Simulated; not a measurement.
PBE exchange is replaced step by step with exact exchange (0 % is PBE, 25 % PBE0; no dispersion term), basis def2-SVP. System: OsCO tetrapyrazinoporphyrazine (C25H8N16OOs). The state is a singlet with charge 0. Geometry: r2SCAN-D4/def2-SVP, each spin state at its own.

Geometry of the singlet:

```xyz
51

C    -4.682    4.211   -1.479
C    -4.461    4.681   -0.164
N    -3.555    4.149    0.659
C    -2.873    3.140    0.121
C    -3.095    2.670   -1.195
N    -4.004    3.193   -2.015
C    -2.161    1.567   -1.421
N    -2.075    0.861   -2.533
C    -1.267   -0.160   -2.741
N    -0.330   -0.684   -1.870
C     0.314   -1.771   -2.431
N     1.248   -2.524   -1.882
C     1.727   -2.394   -0.659
N     1.387   -1.439    0.281
C     2.083   -1.636    1.460
N     1.996   -0.932    2.572
C     1.190    0.092    2.779
N     0.302    0.659    1.884
C    -0.390    1.702    2.469
N    -1.326    2.453    1.920
C    -1.805    2.325    0.697
N    -1.415    1.414   -0.267
C     0.096    1.833    3.842
N    -0.260    2.699    4.789
C     0.405    2.538    5.936
C     1.385    1.539    6.129
N     1.735    0.666    5.181
C     1.078    0.833    4.035
C     2.952   -2.796    1.264
N     3.815   -3.361    2.106
C     4.458   -4.410    1.587
C     4.236   -4.880    0.272
N     3.364   -4.317   -0.568
C     2.730   -3.267   -0.051
C    -0.235   -1.957   -3.774
N     0.075   -2.864   -4.699
C    -0.623   -2.733   -5.829
C    -1.603   -1.733   -6.022
N    -1.918   -0.830   -5.090
C    -1.216   -0.957   -3.966
H    -5.442    4.690   -2.108
H    -5.051    5.522    0.220
H     0.161    3.227    6.754
H     1.897    1.458    7.096
H     5.189   -4.915    2.230
H     4.797   -5.747   -0.098
H    -0.408   -3.447   -6.634
H    -2.143   -1.676   -6.974
Os    0.122    0.109   -0.059
C     1.390    1.237   -0.678
O     2.206    1.962   -1.076
```

In the def2 sets Os takes a core potential; there is no spin–orbit coupling. Single mean-field runs in def2-SVP are fitted with def2-universal-jkfit.

| exact exchange (%) | HOMO (eV) | LUMO (eV) | gap (eV) | triplet − singlet (kJ/mol) |
| --- | --- | --- | --- | --- |
| 0 | -5.60 | -4.10 | 1.51 | 129.4 |
| 5 | -5.89 | -4.00 | 1.89 | 135.4 |
| 10 | -6.10 | -3.91 | 2.20 | 139.9 |
| 15 | -6.21 | -3.81 | 2.40 | 142.8 |
| 25 | -6.42 | -3.62 | 2.80 | 144.0 |
| 35 | -6.62 | -3.42 | 3.20 | 139.7 |
| 50 | -6.91 | -3.14 | 3.78 | 125.8 |

Timing: 14 timed runs behind this (inputs of 51 atoms) took 4.7 to 28 s of wall time each (median 6.8 s), on one NVIDIA H100 GPU, with 2 threads of AMD EPYC 7R13. Launch command: `dft run in.yaml --threads 2 --pin off --events-out ev --progress --plain --max-ram 20480MiB --backend cuda --devices 0, --max-vram 18GiB`. The hosts and some GPUs were shared, so the times are rough. The program was a development build.
